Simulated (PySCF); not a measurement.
Stepwise substitution at one centre (Sn C2H5-H). Gas-phase values, no solvent. One relaxed conformer stands for each flexible species; it need not be the lowest. Strings in code marks are SMILES.

Quantity: redistribution energy (mixed species minus the weighted end members), in kcal/mol.

Level 1: B3LYP/6-31G* (LANL2DZ on Sn) // B3LYP-D3(BJ)/def2-SVP (PySCF)
Level 2: PBE/6-31G* (LANL2DZ on Sn) // B3LYP-D3(BJ)/def2-SVP (PySCF)
Level 3: SVWN5/6-31G* (LANL2DZ on Sn) // B3LYP-D3(BJ)/def2-SVP (PySCF)
Level 4: frozen-core MP2/6-31G* (LANL2DZ on Sn) // B3LYP-D3(BJ)/def2-SVP (PySCF)

| species | level 1 | level 2 | level 3 | level 4 |
|---|---|---|---|---|
| 1 of 4 C2H5 replaced by H: `C[CH2][SnH]([CH2]C)[CH2]C` | -0.10 | -0.05 | 0.17 | 0.52 |
| 3 of 4 C2H5 replaced by H: `[SnH3][CH2]C` | -0.39 | -0.25 | 0.19 | 0.49 |
| 2 of 4 C2H5 replaced by H: `C[CH2][SnH2][CH2]C` (C–C–Sn–C torsion -180°, C–Sn–C–C torsion -178°) | -0.57 | -0.29 | 0.51 | 0.76 |
